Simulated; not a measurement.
Reaction (ligand exchange at a Zn–C bond): `[F][Zn][CH2][SeH]` + `OB(O)O` → `OB(O)[O][Zn][F]` + `C[SeH]`

Program: an electronic-structure code. Geometries: PBE0-D4/def2-TZVP. ΔE: electronic, gas phase. CBS: MP2 limit from def2 TZ/QZ plus the TZ coupled-cluster correction, frozen cores. This one scheme is used for every species. Functionals use def2-TZVPP. B3LYP here is the variant with VWN-RPA as its local correlation; programs differ in this. For Se outer-core shells are correlated without core-valence functions, which leaves a few kJ/mol of doubt a bond. Scalar relativity is left out up to krypton. Each species was taken in one conformer, which may not be the lowest.

```csv
level,ΔE (kJ/mol),difference from CCSD(T)/CBS
r2SCAN-D4,-34.4,3.3
PBE0-D4,-27.6,10.1
B3LYP-D4,-32.7,5.0
ωB97X-V,-37.2,0.5
B2PLYP,-36.3,1.4
PBE,-24.2,13.5
r2SCAN,-34.4,3.3
B3LYP,-33.1,4.6
HF/def2-TZVPP,-54.1,-16.4
MP2/def2-TZVPP,-34.5,3.2
CCSD/def2-TZVPP,-41.3,-3.6
CCSD(T)/def2-TZVPP,-39.5,-1.8
MP2/def2-QZVPP,-34.9,2.8
SCS-MP2/def2-QZVPP,-41.1,-3.4
MP2/CBS(def2),-32.7,5.0
CCSD/CBS(def2),-39.5,-1.8
CCSD(T)/CBS,-37.7,0
```

Largest T1 diagnostic among the species: 0.016.

In def2-TZVPP, CCSD(T) changes the Hartree–Fock value by +14.6 kJ/mol (the triples alone add +1.8 kJ/mol) and MP2 changes it by +19.6 kJ/mol. From PBE to PBE0 (25 % exact exchange), in def2-TZVPP and without D4, ΔE moves by −3.5 kJ/mol.

CCSD(T)/CBS has its own doubt, a few kJ/mol and more with outer-core shells, so smaller differences from it don't rank the levels.

Wall times of runs on species here (6 to 8 atoms): PBE0-D4/def2-TZVPP single point (4 runs), 1.3 to 4 s each; PBE0-D4/def2-TZVP vibrational analysis (3 runs), 43 s to 2.6 min each. They ran on 2 to 4 threads of AMD EPYC 7R13 or Arm Neoverse V2 (where recorded). Some hosts were shared, so the times are rough. The program was a development build.
